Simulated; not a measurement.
Values are calculated unless marked as measured or tabulated.
Pm4+, configuration [Xe] 4f3. Code: a radial shooting solver on a logarithmic mesh with Libxc functionals. Model: Dirac Kohn-Sham, LDA (Slater exchange, VWN5 correlation), spin-unpolarised, spherical densities, point nucleus; open shells are shared between the two j in proportion to 2j + 1.

Normalised radial functions P(r) = r R(r) (large component), r in bohr:

```
   r/bohr * 5s1/2, o 5p1/2, + 4f7/2 (the largest magnitude, 1.06, reaches the edge; | marks zero, & curves that meet)
 0.003761                             &  *
 0.004976                             +o *
 0.006531                             +o  *
 0.008642                             +o  *
  0.01134                             + o *
  0.01501                             + o *
  0.01986                             +  &
  0.02607                             +*  o
  0.03449                           * +     o
  0.04527                        *    +     o
   0.0599                      *      +    o
  0.07862                       *     |+ o
    0.104                           *o| +
   0.1376                       o     |   +*
   0.1807                    o        |      +  *
    0.239                        o    |      *    +
   0.3138                          *  |  o              +
   0.4151                *            |           o          +
   0.5449                 *           |           o              +
    0.721                             o *                        +
    0.954             o               |                  *   +
    1.252     o                       |                +        *
    1.657       o                     |         +         *
    2.175                o            |    +    *
    2.877                        o    | +*
    3.777                            o+*
    4.997                             &
```

5s1/2: eigenvalue -85.237 eV, 4 radial nodes at r = 0.0284, 0.112, 0.295, 0.697 bohr, <r> = 1.37 bohr, 90 % of the charge inside 1.95 bohr. 5p1/2: eigenvalue -66.809 eV, 3 radial nodes at r = 0.0959, 0.287, 0.721 bohr, <r> = 1.50 bohr, 90 % of the charge inside 2.16 bohr. 4f7/2: eigenvalue -50.941 eV, 0 radial nodes, <r> = 0.875 bohr, 90 % of the charge inside 1.46 bohr.

Cost: the run behind this took 0.21 s of wall time on one thread (processor not recorded).
